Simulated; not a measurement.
(1) Predict a relaxed structure of trans-MoCpMe(CO)2(P(NMe2)3) (C₁₄H₂₆MoN₃O₂P), charge 0, singlet, at r2SCAN-D4/def2-SVP.

## Answers

(1) 
```
atom    x (Å)    y (Å)    z (Å)
  C1  -1.4161   2.3556  -0.9757
  C2  -0.2326   2.7296  -0.2595
  C3  -0.6206   3.2166   1.0225
  C4  -2.0330   3.1124   1.1141
  C5  -2.5328   2.5802  -0.1150
  C6  -2.7871   0.6249   2.5174
  C7  -0.3173   0.2292   2.4405
  C8   2.4953   0.8298   1.1832
  C9   3.1960  -0.8167  -0.4449
 C10  -0.2129  -2.7674   1.2200
 C11   0.9824  -3.1597  -0.8325
 C12   1.1898   0.5598  -2.6908
 C13  -0.6488  -1.0103  -2.6309
 C14  -2.3149  -0.6018   0.2729
Mo15  -1.2245   0.8997   0.8452
 N16   2.1030  -0.0080   0.0668
 N17   0.3216  -2.1759   0.0068
 N18   0.5201  -0.4871  -1.9464
 O19   0.2053  -0.1053   3.4281
 O20  -3.0263  -1.4566  -0.0805
 P21   0.4754  -0.4843  -0.2171
 H22  -1.4631   1.9994  -2.0042
 H23   0.7875   2.6933  -0.6442
 H24   0.0453   3.5940   1.7993
 H25  -2.6354   3.3873   1.9797
 H26  -3.5808   2.4063  -0.3596
 H27  -2.5366   1.2551   3.3840
 H28  -2.8971  -0.4104   2.8684
 H29  -3.7532   0.9505   2.1025
 H30   1.6621   1.4757   1.4877
 H31   2.8137   0.2444   2.0684
 H32   3.3408   1.4746   0.8809
 H33   4.0692  -0.1730  -0.6548
 H34   3.5191  -1.5951   0.2756
 H35   2.9104  -1.3079  -1.3839
 H36  -0.8751  -3.6132   0.9586
 H37  -0.8081  -2.0388   1.7821
 H38   0.5903  -3.1512   1.8809
 H39   1.3122  -2.7075  -1.7758
 H40   0.2746  -3.9757  -1.0720
 H41   1.8584  -3.6163  -0.3298
 H42   1.6019   0.1451  -3.6292
 H43   0.5092   1.3898  -2.9717
 H44   2.0189   0.9763  -2.1045
 H45  -1.4189  -0.2321  -2.8115
 H46  -0.3516  -1.4255  -3.6104
 H47  -1.1157  -1.8099  -2.0408
```
The metal has 9 neighbours: C 2.34 Å, C 2.36 Å, C 2.40 Å, C 2.37 Å, C 2.34 Å, C 2.31 Å, C 1.95 Å, C 1.94 Å, P 2.44 Å. This is one stationary point.

In the def2 sets Mo takes a core potential; there is no spin–orbit coupling. Single mean-field runs in def2-SVP are fitted with def2-universal-jkfit.

Timing: the r2SCAN-D4/def2-SVP relaxation behind this (47 atoms in its input) took 33 s of wall time on one NVIDIA H100 GPU, with 4 threads of AMD EPYC 7R13. Launch command: `dft run in.yaml --threads 4 --pin off --events-out ev --progress --plain --max-ram 41984MiB --backend cuda --devices 0, --max-vram 37GiB`. The host and GPU were shared, and the program was a development build.
